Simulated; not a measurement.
Problem. Neutral bohrium, [Rn] 5f14 6d5 7s2. All-electron calculation, non-relativistic Kohn-Sham, exchange-only LDA, spin-polarised, spherical densities, point nucleus. Program: a radial shooting solver on a logarithmic mesh with Libxc functionals. Every spin shell is full or empty, so the densities are truly spherical. Functionals are evaluated on that one density, not self-consistently. Rank these exchange functionals by their error against the exact value of the orbitals, and give that value: LDA, B88, PBEsol, RPBE, PW86, WC, B86b, EV93, APBE, TPSS, revTPSS, SCAN, r2SCAN, MS2, Tao-Mo.

Solution. Exact: -552.857 hartree. From best to worst, with 100 (|E| - |E exact|)/|E exact| (equal figures are ties): B86b -0.02, SCAN -0.03, B88 +0.05, APBE +0.19, RPBE -0.24, r2SCAN -0.25, PW86 -0.48, TPSS -0.49, WC -0.55, EV93 -0.58, MS2 -0.68, Tao-Mo -0.82, revTPSS -0.88, PBEsol -1.59, LDA -3.32.

Timing: the calculation behind this needed 0.26 s of wall time on one thread (processor not recorded).
